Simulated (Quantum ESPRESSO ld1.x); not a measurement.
Input (ld1.x (Quantum ESPRESSO 7.5)):

```
 &input
    zed=76.0,
    iswitch=1,
    rel=2,
    dft='EV93',
    config='[Xe] 4f14 5d6',
    rel_dist='energy',
    verbosity='high',
    lsmall=.true.,
    prefix='ld1',
    max_out_wfc=37,
    file_charge='ld1.rho',
 /
```

Output (excerpt):

```
     Program LD1 v.7.5 starts

     --------------------------- All-electron run ----------------------------

     dirac relativistic calculation

     atomic number is 76.00
     dft =EV93   lsd =0 sic =0 latt =0  beta=0.20 tr2=1.0E-14
     Exchange-correlation= EV93
                           (   1   4  25   0   0   0   0)
     mesh =2117 r(mesh) =  99.21276 a.u. xmin = -8.00 dx = 0.00800
     1 Ry =  13.60569312 eV, c = 137.03599908

     n l j   nl                  e(Ry)          e(Ha)          e(eV)
     Spin orbit split results
     1 0 0.5 1S 1( 2.00)   -5423.647418064   -2711.823709032 -73792.4823775
     2 0 0.5 2S 1( 2.00)    -944.965218661    -472.482609330 -12856.9067770
     2 1 0.5 2P 1( 2.00)    -904.228843521    -452.114421761 -12302.6601579
     2 1 1.5 2P 1( 4.00)    -791.753402001    -395.876701001 -10772.3538167
     3 0 0.5 3S 1( 2.00)    -220.872804774    -110.436402387  -3005.1276010
     3 1 0.5 3P 1( 2.00)    -202.763933478    -101.381966739  -2758.7438553
     3 1 1.5 3P 1( 4.00)    -178.227954188     -89.113977094  -2424.9148506
     4 0 0.5 4S 1( 2.00)     -47.620225539     -23.810112770   -647.9061751
     4 1 0.5 4P 1( 2.00)     -40.034011757     -20.017005879   -544.6904785
     4 1 1.5 4P 1( 4.00)     -34.280935147     -17.140467574   -466.4158836
     3 2 1.5 3D 1( 4.00)    -148.147068304     -74.073534152  -2015.6435484
     3 2 2.5 3D 1( 6.00)    -142.832495010     -71.416247505  -1943.3350951
     5 0 0.5 5S 1( 2.00)      -7.943099137      -3.971549568   -108.0713693
     5 1 0.5 5P 1( 2.00)      -5.620574317      -2.810287159    -76.4718093
     5 1 1.5 5P 1( 4.00)      -4.732617626      -2.366308813    -64.3905431
     4 2 1.5 4D 1( 4.00)     -21.893331165     -10.946665583   -297.8739453
     4 2 2.5 4D 1( 6.00)     -20.826997471     -10.413498735   -283.3657363
     4 3 2.5 4F 1( 6.00)      -5.154986287      -2.577493144    -70.1371615
     4 3 3.5 4F 1( 8.00)      -4.948881642      -2.474440821    -67.3329649
     5 2 1.5 5D 1( 4.00)      -1.718119771      -0.859059885    -23.3762103
     5 2 2.5 5D 1( 2.00)      -1.635018773      -0.817509387    -22.2455637
     Averaged results
     1 0     1S 1( 2.00)   -5423.647418064   -2711.823709032 -73792.4823775
     2 0     2S 1( 2.00)    -944.965218661    -472.482609330 -12856.9067770
     2 1     2P 1( 6.00)    -829.245215841    -414.622607921 -11282.4559304
     3 0     3S 1( 2.00)    -220.872804774    -110.436402387  -3005.1276010
     3 1     3P 1( 6.00)    -186.406613951     -93.203306976  -2536.1911855
     4 0     4S 1( 2.00)     -47.620225539     -23.810112770   -647.9061751
     4 1     4P 1( 6.00)     -36.198627351     -18.099313675   -492.5074152
     3 2     3D 1(10.00)    -144.958324328     -72.479162164  -1972.2584764
     5 0     5S 1( 2.00)      -7.943099137      -3.971549568   -108.0713693
     5 1     5P 1( 6.00)      -5.028603190      -2.514301595    -68.4176318
     4 2     4D 1(10.00)     -21.253530948     -10.626765474   -289.1690199
     4 3     4F 1(14.00)      -5.037212204      -2.518606102    -68.5347634
     5 2     5D 1( 6.00)      -1.668259172      -0.834129586    -22.6978223

     final scf error:  9.0E-15 reached in  27 iterations

     Etot =  -34568.153150 Ry,  -17284.076575 Ha, -470323.683583 eV

     Ekin =   39251.429005 Ry,   19625.714502 Ha,  534042.897674 eV
     Encl =  -86530.250181 Ry,  -43265.125090 Ha,-1177304.029812 eV
     Eh   =   13398.025658 Ry,    6699.012829 Ha,  182289.425561 eV
     Exc  =    -687.357632 Ry,    -343.678816 Ha,   -9351.977007 eV
```

Run on one thread of a shared host, so times are rough (Intel(R) Xeon(R) Processor @ 2.60GHz): 0.71 s of CPU time, 0.73 s wall, 27 iterations on 2117 mesh points.
